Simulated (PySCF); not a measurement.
A search over the determinants of PAt

Unrestricted PBE0; PySCF, scalar-relativistic core potentials, basis sets P def2-SVP, At def2-SVP with ECP60. Outer shells of the fragments: P 3s2 3p3; At 5d10 6s2 6p5.

Followed along the bond (rough minima from three points):

| 2Ms+1 | unpaired | ⟨S²⟩ at the start | R at minimum (Å) | Te (eV) |
| --- | --- | --- | --- | --- |
| 3 | π ↑↑ | 2.01 | 2.51 | 0.00 |
| 1 | π ↑↓ | 1.01 | 2.50 | 0.32 |
| 1 | none | 0.00 | 2.47 | 1.33 |
| 5 | σ ↑, π ↑↑↑ | 6.00 | none in the scan | ≤ 3.30 |

Solutions found at the starting distance of 2.490 Å, counted from the lowest of them; the search is not exhaustive and high or unbound solutions are not listed, so other states can lie among these:

| 2Ms+1 | unpaired | term | E (eV) | ⟨S²⟩ | ⟨Lz²⟩ | μ (D) |
| --- | --- | --- | --- | --- | --- | --- |
| 3 | π ↑↑ | ³Σ⁻ | 0.00 | 2.01 | 0.00 | 0.41 |
| 1 | π ↑↓ | mixed | 0.32 | 1.01 | 2.02 | 0.54 |
| 1 | none | mixed | 1.32 | 0.00 | 2.00 | 1.04 |
| 3 | σ ↑, π ↑ | ³Π | 2.93 | 2.06 | 1.01 | -0.52 |
| 1 | σ ↓, π ↑ | mixed | 3.19 | 1.02 | 1.02 | -0.54 |
| 3 | π ↑↑ | mixed | 3.71 | 2.01 | 2.01 | 4.42 |
| 3 | σ ↑, π ↑ | ³Π | 3.97 | 2.01 | 1.01 | 2.06 |
| 5 | σ ↑, π ↑↑↑ | ⁵Π | 4.28 | 6.00 | 1.00 | 2.20 |
| 1 | σ ↓, π ↑ | mixed | 4.28 | 1.02 | 1.01 | 2.27 |
| 5 | σ ↑↑, π ↑↑ | ⁵Σ⁻ | 4.42 | 6.00 | 0.00 | -0.35 |
| 3 | σ ↑, π ↑↑↓ | mixed | 4.91 | 3.01 | 3.02 | 2.22 |
| 1 | σ ↓↓, π ↑↑ | mixed | 5.49 | 2.01 | 0.00 | 0.12 |
| 5 | σ ↑↑, π ↑↑ | mixed | 8.50 | 6.00 | 2.01 | 4.94 |

A term symbol is given only where ⟨S²⟩ and ⟨Lz²⟩ are close to those of a pure state; real π, δ and φ orbitals otherwise mix terms. A positive dipole means P(−)At(+).

These are scalar-relativistic numbers at best; spin–orbit coupling would shift them, the dissociation energy most. Counting both spins, an empty level lies below a filled one in some of these solutions, because spin and occupation are held.

Time and hardware: the PySCF run behind this (2 atoms in its input) needed 8.4 s on one thread of Arm Neoverse V2. The host was shared with other jobs, which can slow a run.
